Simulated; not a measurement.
Sr I, 38 electrons, occupied as [Ar] 3d10 4s1.75 4p6 5s2 4d0.25 (fractional occupations, a model configuration).

Method: scalar-relativistic Kohn-Sham, OLYP, spin-polarised, spherical densities, point nucleus; open shells are filled with parallel spins first (spin-orbit coupling, left out, can overturn this in heavy ions); computed with a radial shooting solver on a logarithmic mesh with Libxc functionals.

Energy parts (eV):
part                       energy
total                  -86544.183
kinetic                 88751.655
electron-nucleus      -208370.099
Hartree                 35965.593
exchange-correlation    -2891.332

Orbitals (lengths in bohr, moments of r in powers of bohr; r(90%) holds 90 % of the orbital's charge):
| orbital | occ. | eigenvalue (eV) | r(90%) |
|---|---|---|---|
| 1s up | 1 | -15937.51 | 0.0701 |
| 1s down | 1 | -15937.47 | 0.0701 |
| 2s up | 1 | -2161.950 | 0.267 |
| 2s down | 1 | -2161.909 | 0.267 |
| 2p up | 3 | -1921.619 | 0.245 |
| 2p down | 3 | -1921.579 | 0.245 |
| 3s up | 1 | -336.3283 | 0.729 |
| 3s down | 1 | -336.2837 | 0.729 |
| 3p up | 3 | -258.7024 | 0.756 |
| 3p down | 3 | -258.6510 | 0.756 |
| 3d up | 5 | -130.6351 | 0.805 |
| 3d down | 5 | -130.5652 | 0.804 |
| 4s up | 1 | -42.3228 | 1.97 |
| 4s down | 0.75 | -41.9037 | 1.98 |
| 4p up | 3 | -24.0713 | 2.31 |
| 4p down | 3 | -23.6833 | 2.31 |
| 4d up | 0.25 | -1.5669 | 5.50 |
| 4d down | 0 | -1.3594 | 5.82 |
| 5s up | 1 | -3.4557 | 6.39 |
| 5s down | 1 | -3.3454 | 6.49 |
| 5p up | 0 | -1.2209 | 9.72 |
| 5p down | 0 | -1.1787 | 9.87 |

The highest occupied level is 4d up at -1.567 eV. Summed over all electrons, <r^2> = 71.80 bohr^2, which gives a Langevin (diamagnetic) susceptibility term of -56.9 x 10^-6 cm^3/mol. The density falls to 0.001 e/bohr^3 at r = 5.28 bohr. Spin moment in Bohr magnetons: 0.5.

Cost: the run behind this needed 0.23 s of wall time on one thread (processor not recorded).
